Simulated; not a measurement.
A set of 12 reactions (ligand exchange), with CCSD(T)/CBS values in kJ/mol:

| reaction | ΔE |
| --- | --- |
| `BC[SiH2]N=C=C` + H₂S → `BC[SiH2]S` + `C=C=N` | 8.1 |
| `F[SiH2][GeH2][SiH3]` + CH₃OH → `CO[SiH2]F` + `[SiH3][GeH3]` | -100.5 |
| `Cl[SiH2][CH2][GaH2]` + `C[NH][GeH2][Cl]` → `C[N]([SiH2]Cl)[GeH2][Cl]` + `[CH3][GaH2]` | -39.5 |
| `[F][Zr]([F])([F])[SeH]` + HI → `[F][Zr]([F])([F])[I]` + H₂Se | -51.2 |
| `O[SiH](F)[SiH2][SiH3]` + `O[SiH3]` → `[SiH3]O[SiH2][SiH3]` + `O[SiH2]F` | -102.2 |
| `BC[SiH2]N=C=C` + H–F → `BC[SiH2]F` + `C=C=N` | -65.7 |
| `CB(Cl)O[SiH3]` + H–F → `FB(Cl)O[SiH3]` + CH₄ | -121.8 |
| `O[SiH](O)CF` + HCl → `O[SiH](Cl)CF` + H₂O | -0.8 |
| `C[CH2][Mg][Cl]` + `O[SiH3]` → `[SiH3][O][Mg][Cl]` + `CC` | -184.5 |
| `B[SiH2]C[SiH3]` + H₂Te → `[SiH3]C[SiH2][TeH]` + BH₃ | -87.2 |
| `[CH3][AlH][SH]` + `O[SiH2]O` → `[CH3][AlH][O][SiH2]O` + H₂S | -42.0 |
| `CO[SiH](O)F` + CH₃SH → `CO[SiH](F)SC` + H₂O | 50.7 |

Gas-phase electronic energies from the program, PBE0-D4/def2-TZVP geometries. CCSD(T)/CBS is the MP2 limit (def2-TZVPP, def2-QZVPP) plus CCSD(T) − MP2 in def2-TZVPP, frozen cores. This one scheme is used for every species. Functionals use def2-TZVPP. B3LYP here is the variant with VWN-RPA as its local correlation; programs differ in this. Elements past krypton have def2 core potentials. For Ga, Ge, I, Mg, Se, Te, Zr outer-core shells are correlated without core-valence functions, which leaves a few kJ/mol of doubt a bond. Scalar relativity is left out up to krypton. One conformer a species, not always the lowest. Close contacts that the SMILES don't draw, and that count in the energies: Ga···Cl 2.78 Å in `Cl[SiH2][CH2][GaH2]`.

Problem. Give the mean, mean absolute and largest difference (level minus CCSD(T)/CBS, kJ/mol) for: PBE-D4, r2SCAN-D4, PBE0-D4, B3LYP-D4, ωB97X-V, ωB97M-V, B2PLYP, B3LYP, SCS-MP2/def2-TZVPP, HF/def2-QZVPP, MP2/def2-QZVPP, SCS-MP2/def2-QZVPP, MP2/CBS(def2), CCSD/CBS(def2). (Estimate.)

Solution. The calculation gave: 
```json
{"level": "PBE-D4", "mean": "6.4", "mean absolute": "10.8", "largest": "28.7"}
{"level": "r2SCAN-D4", "mean": "0.7", "mean absolute": "4.3", "largest": "-12.1"}
{"level": "PBE0-D4", "mean": "4.1", "mean absolute": "7.2", "largest": "18.9"}
{"level": "B3LYP-D4", "mean": "-0.4", "mean absolute": "3.3", "largest": "-11.7"}
{"level": "ωB97X-V", "mean": "0.1", "mean absolute": "3.1", "largest": "-8.9"}
{"level": "ωB97M-V", "mean": "0.0", "mean absolute": "3.0", "largest": "-8.3"}
{"level": "B2PLYP", "mean": "-1.2", "mean absolute": "5.4", "largest": "-14.9"}
{"level": "B3LYP", "mean": "0.1", "mean absolute": "6.7", "largest": "-19.9"}
{"level": "SCS-MP2/def2-TZVPP", "mean": "-2.6", "mean absolute": "5.8", "largest": "-12.4"}
{"level": "HF/def2-QZVPP", "mean": "-8.6", "mean absolute": "18.4", "largest": "-31.2"}
{"level": "MP2/def2-QZVPP", "mean": "-2.3", "mean absolute": "4.5", "largest": "-13.2"}
{"level": "SCS-MP2/def2-QZVPP", "mean": "-3.5", "mean absolute": "5.6", "largest": "-12.9"}
{"level": "MP2/CBS(def2)", "mean": "-2.3", "mean absolute": "5.2", "largest": "-16.7"}
{"level": "CCSD/CBS(def2)", "mean": "-1.0", "mean absolute": "2.5", "largest": "4.5"}
```

The largest T1 diagnostic in the set is 0.016, for `[F][Zr]([F])([F])[SeH]` (customary mark 0.02).

CCSD(T)/CBS is a level of theory with its own doubt, and the functionals carry their triple-zeta basis error, so these figures describe this set and don't rank the functionals.

Wall-clock times of runs on species here (2 to 14 atoms): PBE-D4/def2-TZVPP single point (42 runs), 0.2 to 4.4 s each on 2 to 4 threads, plus one NVIDIA H100 GPU for 2 of the runs; r2SCAN-D4/def2-TZVPP single point (42 runs), 0.45 to 10 s each on 2 to 4 threads, plus one NVIDIA H100 GPU for 2 of the runs; B97M-V/def2-TZVPP single point (33 runs), 0.45 to 18 s each on 2 to 4 threads; wB97M-V/def2-TZVPP single point (42 runs), 0.55 to 23 s each on 2 to 4 threads, plus one NVIDIA H100 GPU for 2 of the runs; PBE0-D4/def2-TZVP relaxation (42 runs), 0.6 s to 3.1 min each on 2 to 4 threads, plus one NVIDIA H100 GPU for 2 of the runs; PBE0-D4/def2-TZVP vibrational analysis (33 runs), 0.8 s to 3.7 min each on 2 to 4 threads. They ran on various AMD EPYC, Arm Neoverse and Intel Xeon processors (where recorded). Some hosts and some GPUs were shared, and the program was a development build.
